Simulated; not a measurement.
Isolated molecules relaxed with PBE0-D4/def2-TZVP; ΔE leaves out vibrations. CBS: MP2 limit from def2 TZ/QZ plus the TZ coupled-cluster correction, frozen cores. For Ge outer-core shells are correlated without core-valence functions, which leaves a few kJ/mol of doubt a bond. Scalar relativity is left out up to krypton. One conformer a species, not always the lowest.

`C=C[CH2][GeH]([F])[F]` + `CCSC` → `C=CCSCC` + `[CH3][GeH]([F])[F]`  (formal exchange of groups at a C–C bond)

```
                species  CCSD(T)/CBS(def2) energy (Eh)
`C=C[CH2][GeH]([F])[F]`                    -2393.53011
                 `CCSC`                     -516.75014
              `C=CCSCC`                     -594.04054
   `[CH3][GeH]([F])[F]`                    -2316.24489
```

(1) Work out ΔE.

Largest T1 diagnostic among the species: 0.012.

## Answers

(1) ΔE = (-594.04054) + (-2316.24489) − (-2393.53011) − (-516.75014) = -0.00518 Eh = -0.14 eV.

In def2-TZVPP, CCSD(T) changes the Hartree–Fock value by −0.07 eV (the triples alone add −0.02 eV) and MP2 changes it by −0.09 eV. Leaving LDA and LC-ωPBE aside and taking each functional with its dispersion term where it has one, the values, not all of them listed here, spread over 0.03 eV, from B97M-V to B2PLYP. LDA lies −0.06 eV from PBE without D4.

Wall-clock times of runs on species here: PBE0-D4/def2-TZVP vibrational analysis (4 runs), 97 s to 2.4 min each. They ran on 2 to 4 threads of AMD EPYC 7R13 or Intel Xeon Platinum 8175M (where recorded), plus one NVIDIA H100 GPU for 2 of the runs. Some shared hosts and GPUs; development build.
